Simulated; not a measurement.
Relaxation of C₂H₁₁AlN₂Si (17 atoms, charge 0, multiplicity 1), to a largest force component of 0.015 eV/Å in at most 40 steps.

The calculation used RKS PBE-D4/STO-3G.

```xyz
17
Properties=species:S:1:pos:R:3
C -1.431 -1.491 -0.922
Si -0.406 -0.799 0.447
N -1.441 0.310 1.358
N 0.174 -2.166 1.589
C 1.267 -2.889 0.913
Al 3.052 -2.018 1.345
H -0.855 -2.118 -1.578
H -1.828 -0.583 -1.544
H -2.328 -1.992 -0.460
H 0.756 -0.031 -0.067
H -0.857 0.671 2.195
H -2.200 -0.258 1.819
H -0.616 -2.798 1.571
H 1.176 -2.974 -0.202
H 1.316 -3.883 1.362
H 4.031 -1.518 0.175
H 3.492 -1.807 2.878
```

Q: Where does it end, and by what steps?

A: The run converged. Limits of this set-up: minimal basis. After 18 steps the energy has fallen by 0.978 eV; H17 moved furthest, 1.33 Å.

| step | energy less start (eV) | largest force component (eV/Å) | accepted |
| --- | --- | --- | --- |
| 0 | 0.0000 | 3.593 | yes |
| 1 | -0.6467 | 0.867 | yes |
| 2 | -0.7065 | 0.298 | yes |
| 3 | -0.7274 | 0.170 | yes |
| 4 | -0.7554 | 0.308 | yes |
| 5 | -0.7902 | 0.200 | yes |
| 6 | -0.8280 | 0.428 | yes |
| 7 | -0.8901 | 0.310 | yes |
| 8 | -0.9240 | 0.278 | yes |
| 9 | -0.9469 | 0.306 | yes |
| 10 | -0.9598 | 0.194 | yes |
| 11 | -0.9469 | 0.606 | no |
| 12 | -0.9625 | 0.408 | yes |
| 13 | -0.9718 | 0.289 | yes |
| 14 | -0.9734 | 0.223 | yes |
| 15 | -0.9749 | 0.132 | yes |
| 16 | -0.9745 | 0.141 | no |
| 17 | -0.9779 | 0.033 | yes |
| 18 | -0.9782 | 0.013 | yes |

```xyz
17
Properties=species:S:1:pos:R:3
C -1.135 -1.170 -1.000
Si -0.358 -1.026 0.713
N -1.245 0.206 1.611
N 0.034 -2.457 1.677
C 1.318 -3.115 1.192
Al 2.578 -1.673 0.804
H -0.511 -1.793 -1.662
H -1.234 -0.174 -1.465
H -2.138 -1.625 -0.955
H 1.050 -0.528 0.512
H -1.162 0.048 2.651
H -2.280 0.170 1.408
H -0.752 -3.167 1.716
H 1.131 -3.775 0.309
H 1.674 -3.792 2.000
H 3.158 -1.573 -0.590
H 3.173 -0.900 1.959
```

The run took 80 s on 1 thread of Arm Neoverse V2, with other jobs on the host, peak memory 0.16 GiB.
